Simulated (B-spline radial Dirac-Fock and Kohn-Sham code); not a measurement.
Photoelectron lines of Md⁶⁺ at 4080 eV

System: Md⁶⁺, configuration 1s2 2s2 2p6 3s2 3p6 3d10 4s2 4p6 4d10 4f14 5s2 5p6 5d10 5f9 6s2 6p6.

The run's input, task.json:

```json
{"items": [{
  "Z": 101,
  "q": 6,
  "cfg": [[1, 0, 2], [2, 0, 2], [2, 1, 6], [3, 0, 2], [3, 1, 6], [3, 2, 10], [4, 0, 2], [4, 1, 6], [4, 2, 10], [4, 3, 14], [5, 0, 2], [5, 1, 6], [5, 2, 10], [5, 3, 9], [6, 0, 2], [6, 1, 6]],
  "A": 258,
  "rrms": 5.8921,
  "do": ["binding", "quiet", "photo"],
  "hv": [40.81, 100, 294.0, 295.0, 400, 1070.0, 2000, 3480.0, 4000, 4080.0, 5414.7, 6000, 36800.0, 64600.0, 80000, 184000.0]
}]}
```

Command: `python xray_run.py task.json out`

Method: independent-particle photoionisation in a Dirac-Hartree-Slater potential with a Latter tail, all multipoles, thresholds from Dirac-Fock ΔSCF. Computed with an atomic code on a B-spline grid. The asymmetry parameter β is from the dipole term alone. Kinetic energies are from the vacuum level. Open shells are spread statistically over j, without multiplet splitting.

| subshell | electrons | binding (eV) | kinetic (eV) | σ (kb) | β |
| --- | --- | --- | --- | --- | --- |
| N1 (4s) | 2 | 2132.7 | 1947.3 | 7.76 | 1.49 |
| N2 (4p1/2) | 2 | 1929.0 | 2151.0 | 9.05 | 1.47 |
| N3 (4p3/2) | 4 | 1531.2 | 2548.8 | 28.7 | 1.42 |
| N4 (4d3/2) | 4 | 1212.3 | 2867.7 | 35.1 | 1.24 |
| N5 (4d5/2) | 6 | 1142.0 | 2938.0 | 48.4 | 1.35 |
| N6 (4f5/2) | 6 | 720.5 | 3359.5 | 24.5 | 1.08 |
| N7 (4f7/2) | 8 | 701.5 | 3378.5 | 30.1 | 1.06 |
| O1 (5s) | 2 | 576.3 | 3503.7 | 2.51 | 1.56 |
| O2 (5p1/2) | 2 | 489.7 | 3590.3 | 2.83 | 1.65 |
| O3 (5p3/2) | 4 | 386.8 | 3693.2 | 7.77 | 1.56 |
| O4 (5d3/2) | 4 | 257.5 | 3822.5 | 7.59 | 1.37 |
| O5 (5d5/2) | 6 | 241.9 | 3838.1 | 10.3 | 1.43 |
| O6 (5f5/2) | 3.86 | 99.06 | 3980.9 | 2.21 | 1.12 |
| O7 (5f7/2) | 5.14 | 96.44 | 3983.6 | 2.69 | 1.09 |
| P1 (6s) | 2 | 154.2 | 3925.8 | 0.600 | 1.58 |
| P2 (6p1/2) | 2 | 123.3 | 3956.7 | 0.611 | 1.69 |
| P3 (6p3/2) | 4 | 102.0 | 3978.0 | 1.56 | 1.59 |

Branching ratios of the spin-orbit partners (statistical value in brackets): 4p 3.18 (2.00), 4d 1.38 (1.50), 4f 1.23 (1.33), 5p 2.74 (2.00), 5d 1.35 (1.50), 5f 1.22 (1.33), 6p 2.56 (2.00).
